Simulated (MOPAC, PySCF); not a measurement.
[Hf(OH)2(OCH3)2], neutral singlet in the gas phase. 

Cartesian coordinates (Å):
```xyz
15

Hf    -0.2469     0.4316    -0.2413
O      0.8331    -1.0681     0.3638
H      1.3669    -1.8063     0.6797
O      0.6631     2.1119     0.1223
H      1.1559     2.9284     0.2641
O     -0.5740     0.2605    -2.1504
C     -0.8118     0.0986    -3.5126
H     -0.1690    -0.7046    -3.9441
H     -0.5998     1.0381    -4.0752
H     -1.8742    -0.1787    -3.7093
O     -1.9548     0.4155     0.6871
C     -3.1330     0.4298     1.4292
H     -3.0448     1.0960     2.3196
H     -3.3930    -0.5907     1.7969
H     -3.9914     0.7963     0.8187
```
Charge 0, multiplicity 1.

All levels are single points at this geometry (BP86-D3(BJ)/def2-SVP); Pople sets use spherical d functions. Orbital energies aren't observables, and empty levels follow the basis.

```
level                                     HOMO (eV)  LUMO (eV)  gap (eV)  dipole (D)  vertical IE, Delta-SCF (eV)
----------------------------------------  ---------  ---------  --------  ----------  ---------------------------
B3LYP-D3(BJ)/def2-TZVP in PySCF               -7.34      -0.17      7.17        0.37                            –
PBE-D3(BJ)/def2-TZVP in PySCF                 -6.05      -0.59      5.46        0.38                            –
TPSSh-D3(BJ)/def2-TZVP in PySCF               -6.75      -0.09      6.66        0.37                            –
B3LYP/6-311+G** (LANL2DZ on Hf) in PySCF      -7.43      -0.31      7.11        0.18                            –
B3LYP/LANL2DZ in PySCF                        -7.05       0.44      7.50        0.16                            –
BP86/6-31G* (LANL2DZ on Hf) in PySCF          -5.89       0.00      5.89        0.35                            –
PBE/6-31G* (LANL2DZ on Hf) in PySCF           -5.77      -0.07      5.71        0.35                         8.51
SVWN5/6-31G* (LANL2DZ on Hf) in PySCF         -5.88      -0.24      5.65        0.32                            –
PM6 in MOPAC                                  -9.70      -2.20      7.49        0.69                            –
```
